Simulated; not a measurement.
A set of 12 reactions (ligand exchange), with CCSD(T)/CBS values in kJ/mol:

```json
{"reaction": "`N#[C][Ga]([Cl])[Cl]` + CH₃OH → `C[O][Ga]([Cl])[Cl]` + `C#N`", "ΔE": "-24.0"}
{"reaction": "`O=C(S)N[SiH3]` + `C=NCO` → `C=NCO[SiH3]` + `NC(=O)S`", "ΔE": "-34.6"}
{"reaction": "`[AlH2][NH][SiH2]Cl` + `CC[NH][GeH3]` → `CC[N]([GeH3])[SiH2]Cl` + `[NH2][AlH2]`", "ΔE": "-8.7"}
{"reaction": "`[F][SnH2][SH]` + CH₃NH₂ → `C[NH][SnH2][F]` + H₂S", "ΔE": "57.4"}
{"reaction": "`NBC[SiH2]Cl` + PH₃ → `P[SiH2]Cl` + `CBN`", "ΔE": "-3.1"}
{"reaction": "`[SiH3][AlH][S][SiH3]` + `[OH][GeH]([F])[SH]` → `[OH][GeH]([F])[S][SiH3]` + `[SiH3][AlH][SH]`", "ΔE": "-0.3"}
{"reaction": "`[Cl][SnH2][Si](Cl)(Cl)Cl` + `N=C=O` → `O=C=[N][SnH2][Cl]` + `Cl[SiH](Cl)Cl`", "ΔE": "-27.7"}
{"reaction": "`BC(Cl)BO` + `N#CO` → `N#COBO` + `BCCl`", "ΔE": "-93.1"}
{"reaction": "`[BH2][SnH]([CH3])[SiH3]` + `[OH][SnH2][OH]` → `[OH][SnH2][O][SiH3]` + `[BH2][SnH2][CH3]`", "ΔE": "-69.6"}
{"reaction": "`O=CC[SiH3]` + `[OH][Ge][OH]` → `[OH][Ge][O][SiH3]` + `CC=O`", "ΔE": "-112.7"}
{"reaction": "`F[BH][AlH2]` + `O[SiH2]O` → `O[SiH2][O][AlH2]` + `BF`", "ΔE": "-207.7"}
{"reaction": "`BNC` + `C[SiH](O)F` → `BO[SiH](C)F` + CH₃NH₂", "ΔE": "21.0"}
```

Calculated with an electronic-structure code (gas phase, PBE0-D4/def2-TZVP geometries, no zero-point term in ΔE). CCSD(T)/CBS adds triple-zeta CCSD(T) − MP2 to the extrapolated MP2 energy (def2 sets, frozen cores). This one scheme is used for every species. DFT in def2-TZVPP. B3LYP here is the variant with VWN-RPA as its local correlation; programs differ in this. Elements past krypton have def2 core potentials. For Ga, Ge, Sn outer-core shells are correlated without core-valence functions, which leaves a few kJ/mol of doubt a bond. Scalar relativity is left out up to krypton. Each species was taken in one conformer, which may not be the lowest.

Problem. Give the mean, mean absolute and largest difference (level minus CCSD(T)/CBS, kJ/mol) for: PBE-D4, r2SCAN-D4, ωB97X-V, ωB97M-V, PBE, PBE0, B3LYP, MP2/def2-TZVPP, SCS-MP2/def2-TZVPP, CCSD/def2-TZVPP, HF/def2-QZVPP, SCS-MP2/def2-QZVPP, HF/CBS(def2), CCSD/CBS(def2). (Best estimate.)

Solution. Computed: 
```json
{"level": "PBE-D4", "mean": "8.7", "mean absolute": "10.1", "largest": "23.9"}
{"level": "r2SCAN-D4", "mean": "1.5", "mean absolute": "3.4", "largest": "7.6"}
{"level": "ωB97X-V", "mean": "-0.1", "mean absolute": "1.9", "largest": "4.7"}
{"level": "ωB97M-V", "mean": "0.9", "mean absolute": "2.0", "largest": "-3.6"}
{"level": "PBE", "mean": "8.5", "mean absolute": "10.6", "largest": "25.4"}
{"level": "PBE0", "mean": "5.8", "mean absolute": "7.6", "largest": "17.3"}
{"level": "B3LYP", "mean": "-0.7", "mean absolute": "4.4", "largest": "11.4"}
{"level": "MP2/def2-TZVPP", "mean": "-1.9", "mean absolute": "3.1", "largest": "-12.0"}
{"level": "SCS-MP2/def2-TZVPP", "mean": "-4.1", "mean absolute": "5.2", "largest": "-12.6"}
{"level": "CCSD/def2-TZVPP", "mean": "-2.1", "mean absolute": "3.6", "largest": "-8.9"}
{"level": "HF/def2-QZVPP", "mean": "-11.7", "mean absolute": "16.9", "largest": "-35.1"}
{"level": "SCS-MP2/def2-QZVPP", "mean": "-4.0", "mean absolute": "4.6", "largest": "-11.9"}
{"level": "HF/CBS(def2)", "mean": "-11.8", "mean absolute": "17.0", "largest": "-35.5"}
{"level": "CCSD/CBS(def2)", "mean": "-1.4", "mean absolute": "2.1", "largest": "-4.5"}
```

The largest T1 diagnostic in the set is 0.018, for `N=C=O` (customary mark 0.02).

CCSD(T)/CBS is a level of theory with its own doubt, and the functionals carry their triple-zeta basis error, so these figures describe this set and don't rank the functionals.

Wall times of runs on species here (3 to 16 atoms): PBE-D4/def2-TZVPP single point (47 runs), 0.2 to 9.5 s each on 2 to 4 threads, plus one NVIDIA H100 GPU for 2 of the runs; r2SCAN-D4/def2-TZVPP single point (47 runs), 0.45 to 9.5 s each on 2 to 4 threads, plus one NVIDIA H100 GPU for 2 of the runs; wB97X-V/def2-TZVPP single point (47 runs), 0.45 to 14 s each on 2 to 4 threads, plus one NVIDIA H100 GPU for 2 of the runs; CCSD(T)/def2-QZVPP single point (11 runs), 3.6 s to 2.9 min each on 2 to 3 threads, plus one NVIDIA H100 GPU for 4 of the runs; PBE0-D4/def2-TZVP relaxation (47 runs), 0.6 to 79 s each on 2 to 4 threads, plus one NVIDIA H100 GPU for 3 of the runs; PBE0-D4/def2-TZVP vibrational analysis (39 runs), 2.1 s to 2.8 min each on 2 to 4 threads, plus one NVIDIA H100 GPU for 2 of the runs. They ran on various AMD EPYC, Arm Neoverse and Intel Xeon processors (where recorded). Some hosts and some GPUs were shared, and the program was a development build.
